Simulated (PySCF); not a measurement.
All of these have the formula C3H10OSSi2. The calculation used TDDFT CAM-B3LYP/def2-SVPD, vertical, gas phase, core orbitals frozen in the response in PySCF. Geometries: GFN2-xTB; one conformer of each isolated species. Triplets are in the Tamm–Dancoff approximation.

**Question.** Rank by computed lowest singlet excitation energy, highest first.
A. `S([SiH2]OC=C)C[SiH3]`
B. `[SiH3]S[SiH2][C@@H]1CCO1`
C. `COC[Si@H]1CS[SiH2]1`
D. `C[Si@@H]1C[SiH2]OCS1`
E. `C/C=C/S[SiH2]O[SiH3]`

**Answer.** B (5.88 eV), D (5.76 eV), E (5.40 eV), A (5.17 eV), C (5.02 eV).

| SMILES | S1 (eV) | first f ≥ 0.01 (nm) | f (S1) | α (au) | HOMO (eV) | S1 mainly |
| --- | --- | --- | --- | --- | --- | --- |
| [SiH3]S[SiH2][C@@H]1CCO1 | 5.88 | 211 | 0.014 | 109.1 | -8.24 | H→L (86%) |
| C[Si@@H]1C[SiH2]OCS1 | 5.76 | 189 | 0.005 | 107.3 | -8.18 | H→L (61%) |
| C/C=C/S[SiH2]O[SiH3] | 5.40 | 230 | 0.083 | 110.5 | -7.60 | H→L (77%) |
| C=CO[SiH2]SC[SiH3] | 5.17 | 202 | 0.001 | 111.9 | -8.07 | H→L (85%) |
| COC[Si@H]1CS[SiH2]1 | 5.02 | 206 | 0.000 | 114.8 | -7.91 | H→L (68%) |

H and L stand for HOMO and LUMO.

Mean S1 by what the SMILES shows (count): single bonds only 5.56 eV (3); a double or triple bond but no aromatic ring 5.28 eV (2).

Timing: 5 timed runs behind this (TDDFT CAM-B3LYP/def2-SVPD; inputs of 17 atoms) took 62 s to 2.3 min of wall time each (median 2 min), on one thread of various Arm Neoverse and Intel Xeon processors. The hosts were shared with other jobs.
